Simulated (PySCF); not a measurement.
The scaffold acetyl-X carries different groups X. Gas-phase values, no solvent. One relaxed conformer stands for each flexible species; it need not be the lowest. Strings in code marks are SMILES.

Method: TPSSh-D3(BJ)/def2-TZVP // B3LYP-D3(BJ)/def2-TZVP in PySCF. Excitations are Tamm–Dancoff values on a coarser integration grid. The basis has no diffuse functions, so Rydberg states are missing or too high.

A: X = silyl (`CC(=O)[SiH3]`)
B: X = siloxy (`C(O[SiH3])(=O)C` (O–C–O–Si torsion 0°))
C: X = isocyano
D: X = selanyl (`C(C)([SeH])=O` (O–C–Se–H torsion 180°))
E: X = methylamino (`CNC(C)=O` (C–N–C–O torsion 0°))
F: X = methylthio (`CSC(C)=O` (C–S–C–O torsion 0°))

Question: Pick the species with the lowest HOMO.

Answer: C (-7.94 eV); next is B (-7.33 eV).
